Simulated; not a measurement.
Ideal-gas functions of C2H5ClSi (`Cl[SiH]1CC1`) at 800 K and 1 bar, from a frequency run at PBE0-D4/def2-TZVP.

Molar mass 92.6 g/mol, point group Cs (symmetry number 1), electronic degeneracy 1, moments of inertia 42.757, 196.06, 196.729 u Å². Harmonic wavenumbers (cm⁻¹, unscaled): 185, 193, 496, 510, 691, 707, 709, 721, 746, 905, 960, 1007, 1023, 1189, 1409, 1424, 2283, 3133, 3135, 3206, 3221.

Use S(trans) = R[1.5 ln M + 2.5 ln T − 1.1517]; rotational temperatures θ = 24.2544 K / I; S(rot) = R[ln(√π/σ · √(T³/θAθBθC)) + 1.5]; for each mode x = 1.438777 ν̃/T, S = R[x/(eˣ − 1) − ln(1 − e⁻ˣ)] and H = RT x/(eˣ − 1); 1 cm⁻¹ = 0.0119627 kJ/mol; R = 8.31446 J/(mol·K).

Q: By hand: the entropy, in J/(mol·K).

A: Translation 185.8. Rotation: θ = 0.5673, 0.1237, 0.1233 K, giving 120.3. Vibration, mode by mode: 17.50, 17.15, 9.53, 9.32, 7.02, 6.86, 6.84, 6.71, 6.47, 5.13, 4.74, 4.43, 4.33, 3.42, 2.50, 2.45, 0.71, 0.20, 0.20, 0.18, 0.17, in all 115.8. Electronic 0.0. Sum 421.9 J/(mol·K).

Q: By hand: H − E and G − E in kJ/mol, counted from the electronic energy.

A: Zero-point energy ½ × 27853 × 0.0119627 = 166.6; thermal vibration 51.2; translation, rotation and pV give 4 RT = 26.6. H − E = 244.4 kJ/mol, and G − E = 244.4 − 800 × 421.9/1000 = -93.1 kJ/mol.

Vibration gives 27 % of the entropy.

Wall times of runs on this molecule (9 atoms): PBE0-D4/def2-TZVP relaxation, 30 s; PBE0-D4/def2-TZVP vibrational analysis, 2.7 min. They ran on 2 threads of Arm Neoverse V1. The hosts were shared, and the program was a development build.
